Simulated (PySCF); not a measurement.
The same groups moved round the core (styrene silyl+vinyl). Gas-phase values, no solvent. One relaxed conformer stands for each flexible species; it need not be the lowest. Strings in code marks are SMILES.

The HOMO–LUMO gap from two functionals at the same geometries (B3LYP-D3(BJ)/def2-SVP), both in PySCF: PBE-D3(BJ)/def2-TZVP and B3LYP-D3(BJ)/def2-TZVP. B3LYP has the VWN-RPA correlation part, as in Gaussian. 

| species | PBE-D3(BJ)/def2-TZVP (eV) |
|---|---|
| `c1c(C(C=C)=C)ccc([SiH3])c1` (C–C–C–C torsion -170°, C–C–C–C torsion -127°) | 3.64 |
| `C=CC(c1cccc(c1)[SiH3])=C` (C–C–C–C torsion 171°, C–C–C–C torsion 126°) | 3.70 |
| `C=C/C([SiH3])=C/c1ccccc1` (C–C–C–Si torsion -10°, C–C–C–C torsion -148°) | 3.06 |
| `C=C/C([SiH3])=C\c1ccccc1` (C–C–C–Si torsion -18°, C–C–C–C torsion 148°) | 3.12 |
| `c1ccccc1/C([SiH3])=C\C=C` (C–C–C–C torsion -180°, Si–C–C–C torsion -89°) | 3.65 |
| `C(/C=C/c1ccc([SiH3])cc1)=C` (C–C–C–C torsion 180°, C–C–C–C torsion -2°) | 2.83 |
| `[SiH3]c1ccc(cc1)/C=C\C=C` (C–C–C–C torsion 175°, C–C–C–C torsion 148°) | 3.05 |
| `c1(cccc(c1)[SiH3])/C=C/C=C` (C–C–C–C torsion -180°, C–C–C–C torsion 1°) | 2.89 |
| `c1([SiH3])cc(ccc1)/C=C\C=C` (C–C–C–C torsion -175°, C–C–C–C torsion -146°) | 3.15 |
| `C(=C\C=C)/c1c([SiH3])cccc1` (C–C–C–C torsion 180°, C–C–C–C torsion -11°) | 2.86 |

Problem. What does B3LYP-D3(BJ)/def2-TZVP give for each?

Solution. 
- `c1c(C(C=C)=C)ccc([SiH3])c1` (C–C–C–C torsion -170°, C–C–C–C torsion -127°): 5.06
- `C=CC(c1cccc(c1)[SiH3])=C` (C–C–C–C torsion 171°, C–C–C–C torsion 126°): 5.14
- `C=C/C([SiH3])=C/c1ccccc1` (C–C–C–Si torsion -10°, C–C–C–C torsion -148°): 4.38
- `C=C/C([SiH3])=C\c1ccccc1` (C–C–C–Si torsion -18°, C–C–C–C torsion 148°): 4.45
- `c1ccccc1/C([SiH3])=C\C=C` (C–C–C–C torsion -180°, Si–C–C–C torsion -89°): 5.11
- `C(/C=C/c1ccc([SiH3])cc1)=C` (C–C–C–C torsion 180°, C–C–C–C torsion -2°): 4.10
- `[SiH3]c1ccc(cc1)/C=C\C=C` (C–C–C–C torsion 175°, C–C–C–C torsion 148°): 4.37
- `c1(cccc(c1)[SiH3])/C=C/C=C` (C–C–C–C torsion -180°, C–C–C–C torsion 1°): 4.17
- `c1([SiH3])cc(ccc1)/C=C\C=C` (C–C–C–C torsion -175°, C–C–C–C torsion -146°): 4.48
- `C(=C\C=C)/c1c([SiH3])cccc1` (C–C–C–C torsion 180°, C–C–C–C torsion -11°): 4.14
Over these rows, drawn at random from the members with no instability flagged (it was tested for open shells, ions and some series alone), PBE minus B3LYP-D3(BJ): mean -1.34 eV, from -1.46 eV to -1.27 eV.
